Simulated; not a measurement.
Candidate structures and what became of them. TiFCl3. Multiplicity 1 throughout.

Level of theory: PBE0/def2-TZVP, restricted.

|  | start | first stationary point | final structure | point group | ΔE (kcal/mol) |
|---|---|---|---|---|---|
| A | seesaw, trans Cl/F | minimum | same bonds, tetrahedral | C3v | 0.0 |
| B | tetrahedral | minimum | same bonds, tetrahedral | C3v | 0.0 |
| C | square planar, trans Cl/Cl, Cl/F | first-order saddle (C2v; square planar, trans Cl/Cl, Cl/F; against the end: Cl–Ti 2.23 against 2.17 Å; sorted bond angles differing by up to 71°) | same bonds, tetrahedral | C3v | 0.0 |
| D | square pyramidal with the centre at the apex | minimum | same bonds, tetrahedral | C3v | 0.0 |
| E | square planar, trans Cl/Cl, Cl/F | first-order saddle (C2v; square planar, trans Cl/Cl, Cl/F; against the end: Cl–Ti 2.23 against 2.17 Å; sorted bond angles differing by up to 71°) | same bonds, tetrahedral | C3v | 0.0 |
| F | square pyramidal with the centre at the apex | minimum | same bonds, tetrahedral | C3v | 0.0 |
| G | trigonal monopyramidal, Cl at the apex | minimum | same bonds, tetrahedral | C3v | 0.0 |

A symmetric start tends to keep its symmetry and may stop on a saddle point; such points were followed down their imaginary modes. ΔE is the electronic energy of the final structure above the lowest one found. Bonds are judged by distance (1.2 times the sum of covalent radii, 1.32 for bridging hydrogen, 1.5 where pieces are held stiffly; atoms across a flat four-ring of two O, N, S or halogen bridges, and doubly bridged s-block atoms, are not joined). An optimiser finds the nearest stationary point, so a lower structure may exist.
